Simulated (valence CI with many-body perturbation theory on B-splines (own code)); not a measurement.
# Forbidden lines of Fr¹⁵⁺

Computed by relativistic CI+MBPT: four valence electrons over a frozen Dirac-Fock core [Xe] 4f14, radial functions for each j: 7 s, 7 p, 8 d, 6 f, 4 g, 1 h, with the one-electron correlation potential Σ1, the two-electron term Σ2, the three-electron term Σ3, Breit, model QED; selected CI, second order for the rest, scaled by the run's own slope (own B-spline code, finite nucleus).

No measured levels were compared; by estimate terms of the open shell hold to 2 to 4 % of their energy, and close levels can change places. Excitations out of the core, of the other parity, are not computed and may begin above about 63.2 eV (a cautious bound); beyond it only levels of the ground parity were kept, without lifetimes.

Lines 51 to 100 of 120 in falling wavelength, among levels below 63.23 eV, chosen from the decays that carry over 1 % of a level's rate. Wavelengths and rates use the calculated energies, so an error of 2000 cm⁻¹ moves a line at 184.5 nm by 3.7 % and its rate by three times that or more. Electric multipoles are in the length gauge, E1 and E2 with the static RPA response of the core. Weak lines are less certain than strong ones. Lines between different terms over intervals too small for the method are left out, as are lines whose strength nearly cancels.

Levels are named by their leading jj configuration (3d3/2^4 stands for four electrons in 3d with j = 3/2), which in mixed levels can hold well under half, so a name can repeat and another be missing. Letters in brackets count levels of one name in rising energy.

| λ vac (nm) | Upper | Lower | Type | A (s⁻¹) | Branch % |
| --- | --- | --- | --- | --- | --- |
| 184.5 | (5d3/2^2 5d5/2^2) J=4 [b] | (5d3/2^3 5d5/2) J=3 | M1 | 3.54e+02 | 78.5 |
| 184.0 | (5d3/2^2 5d5/2^2) J=3 [b] | (5d3/2^3 5d5/2) J=3 | M1 | 1.87e+02 | 12.7 |
| 183.0 | (5d3/2^3 5d5/2) J=2 | (5d3/2^4) J=0 | E2 | 2.17e+00 | 1.5 |
| 183.0 | (5d3/2 5d5/2^3) J=2 [a] | (5d3/2^2 5d5/2^2) J=3 [b] | M1 | 1.30e+03 | 25.9 |
| 181.5 | (5d3/2 5d5/2^3) J=3 [c] | (5d3/2^2 5d5/2^2) J=4 [c] | M1 | 9.30e+02 | 32.2 |
| 181.4 | (5d3/2 5d5/2^3) J=3 [a] | (5d3/2^2 5d5/2^2) J=2 [a] | M1 | 2.79e+03 | 51.0 |
| 180.3 | (5d3/2^2 5d5/2^2) J=2 [b] | (5d3/2^3 5d5/2) J=3 | M1 | 6.94e+00 | 1.2 |
| 180.2 | (5d3/2 5d5/2^3) J=4 [a] | (5d3/2^2 5d5/2^2) J=3 [a] | M1 | 1.07e+03 | 28.2 |
| 178.0 | (5d3/2 5d5/2^3) J=3 [b] | (5d3/2^2 5d5/2^2) J=2 [b] | M1 | 6.27e+02 | 17.6 |
| 177.9 | (5d3/2 5d5/2^3) J=6 | (5d3/2^2 5d5/2^2) J=5 | M1 | 1.30e+03 | 55.6 |
| 175.4 | (5d3/2^2 5d5/2^2) J=2 [a] | (5d3/2^3 5d5/2) J=1 | M1 | 2.66e+03 | 79.9 |
| 174.5 | (5d3/2 5d5/2^3) J=3 [b] | (5d3/2^2 5d5/2^2) J=3 [b] | M1 | 1.28e+03 | 35.8 |
| 174.4 | (5d3/2 5d5/2^3) J=1 [b] | (5d3/2^2 5d5/2^2) J=2 [c] | M1 | 1.13e+03 | 24.1 |
| 174.3 | (5d3/2 5d5/2^3) J=3 [c] | (5d3/2^2 5d5/2^2) J=2 [c] | M1 | 8.08e+02 | 28.0 |
| 174.1 | (5d3/2 5d5/2^3) J=3 [b] | (5d3/2^2 5d5/2^2) J=4 [b] | M1 | 4.46e+02 | 12.5 |
| 172.2 | (5d3/2 5d5/2^3) J=4 [a] | (5d3/2^2 5d5/2^2) J=4 [a] | M1 | 2.45e+03 | 64.3 |
| 171.4 | (5d3/2^2 5d5/2^2) J=4 [b] | (5d3/2^3 5d5/2) J=4 | M1 | 2.18e+01 | 4.8 |
| 171.0 | (5d3/2^2 5d5/2^2) J=3 [b] | (5d3/2^3 5d5/2) J=4 | M1 | 1.19e+03 | 80.3 |
| 170.8 | (5d3/2 5d5/2^3) J=4 [b] | (5d3/2^2 5d5/2^2) J=4 [c] | M1 | 1.26e+03 | 28.1 |
| 170.5 | (5d3/2^2 5d5/2^2) J=2 [d] | (5d3/2^2 5d5/2^2) J=3 [a] | M1 | 1.22e+01 | 2.2 |
| 169.1 | (5d3/2 5d5/2^3) J=0 | (5d3/2^2 5d5/2^2) J=1 | M1 | 2.50e+03 | 74.6 |
| 164.8 | (5d3/2^2 5d5/2^2) J=2 [d] | (5d3/2^2 5d5/2^2) J=2 [a] | M1 | 1.64e+01 | 3.0 |
| 164.5 | (5d3/2^2 5d5/2^2) J=3 [b] | (5d3/2^3 5d5/2) J=2 | M1 | 6.89e+01 | 4.7 |
| 161.5 | (5d3/2^2 5d5/2^2) J=2 [b] | (5d3/2^3 5d5/2) J=2 | M1 | 3.34e+02 | 55.8 |
| 160.4 | (5d3/2 5d5/2^3) J=1 [a] | (5d3/2^2 5d5/2^2) J=2 [a] | M1 | 2.56e+03 | 35.0 |
| 159.4 | (5d3/2 5d5/2^3) J=2 [a] | (5d3/2^2 5d5/2^2) J=1 | M1 | 8.22e+02 | 16.4 |
| 156.7 | (5d3/2 5d5/2^3) J=5 | (5d3/2^2 5d5/2^2) J=4 [a] | M1 | 3.85e+02 | 15.1 |
| 155.1 | (5d3/2 5d5/2^3) J=2 [b] | (5d3/2^2 5d5/2^2) J=2 [c] | M1 | 1.14e+03 | 30.4 |
| 149.3 | (5d3/2 5d5/2^3) J=1 [a] | (5d3/2^2 5d5/2^2) J=0 [a] | M1 | 2.73e+03 | 37.4 |
| 135.8 | (5d3/2^2 5d5/2^2) J=2 [c] | (5d3/2^3 5d5/2) J=3 | M1 | 2.89e+03 | 75.7 |
| 135.6 | (5d3/2 5d5/2^3) J=2 [a] | (5d3/2^2 5d5/2^2) J=3 [a] | M1 | 1.47e+03 | 29.4 |
| 132.4 | (5d3/2 5d5/2^3) J=1 [b] | (5d3/2^2 5d5/2^2) J=2 [b] | M1 | 1.17e+02 | 2.5 |
| 131.7 | (5d3/2^2 5d5/2^2) J=4 [c] | (5d3/2^3 5d5/2) J=3 | M1 | 7.99e+02 | 37.5 |
| 130.9 | (5d3/2 5d5/2^3) J=3 [b] | (5d3/2^2 5d5/2^2) J=3 [a] | M1 | 4.36e+02 | 12.2 |
| 130.2 | (5d3/2 5d5/2^3) J=3 [c] | (5d3/2^2 5d5/2^2) J=4 [b] | M1 | 1.19e+02 | 4.1 |
| 127.5 | (5d3/2 5d5/2^3) J=3 [b] | (5d3/2^2 5d5/2^2) J=2 [a] | M1 | 8.09e+01 | 2.3 |
| 126.6 | (5d3/2 5d5/2^3) J=3 [b] | (5d3/2^2 5d5/2^2) J=4 [a] | M1 | 5.32e+02 | 14.9 |
| 126.2 | (5d3/2^2 5d5/2^2) J=2 [b] | (5d3/2^3 5d5/2) J=1 | M1 | 1.69e+02 | 28.2 |
| 124.8 | (5d3/2^2 5d5/2^2) J=2 [c] | (5d3/2^3 5d5/2) J=2 | M1 | 7.21e+02 | 18.8 |
| 124.8 | (5d3/2 5d5/2^3) J=4 [b] | (5d3/2^2 5d5/2^2) J=3 [b] | M1 | 9.97e+02 | 22.1 |
| 119.3 | (5d3/2 5d5/2^3) J=2 [b] | (5d3/2^2 5d5/2^2) J=3 [b] | M1 | 3.94e+02 | 10.5 |
| 119.2 | (5d3/2^2 5d5/2^2) J=0 [b] | (5d3/2^2 5d5/2^2) J=1 | M1 | 1.18e+03 | 53.1 |
| 118.0 | (5d3/2 5d5/2^3) J=1 [b] | (5d3/2^2 5d5/2^2) J=1 | M1 | 5.75e+02 | 12.3 |
| 113.2 | (5d3/2 5d5/2^3) J=3 [a] | (5d3/2^3 5d5/2) J=3 | M1 | 8.13e+01 | 1.5 |
| 110.2 | (5d3/2 5d5/2^3) J=4 [a] | (5d3/2^3 5d5/2) J=3 | M1 | 7.80e+01 | 2.0 |
| 108.9 | (5d3/2 5d5/2^3) J=4 [b] | (5d3/2^2 5d5/2^2) J=5 | M1 | 1.55e+03 | 34.4 |
| 108.9 | (5d3/2 5d5/2^3) J=2 [b] | (5d3/2^2 5d5/2^2) J=1 | M1 | 6.30e+02 | 16.8 |
| 106.5 | (5d3/2^2 5d5/2^2) J=2 [d] | (5d3/2^3 5d5/2) J=3 | E2 | 1.99e+01 | 3.6 |
| 106.5 | (5d3/2^2 5d5/2^2) J=2 [d] | (5d3/2^3 5d5/2) J=3 | M1 | 1.24e+01 | 2.2 |
| 105.5 | (5d3/2 5d5/2^3) J=3 [a] | (5d3/2^3 5d5/2) J=2 | M1 | 3.41e+02 | 6.2 |

The run behind this took 5.4 min (wall time) on one thread of Intel Xeon at 2.3 GHz. The host was shared, so the time is rough.
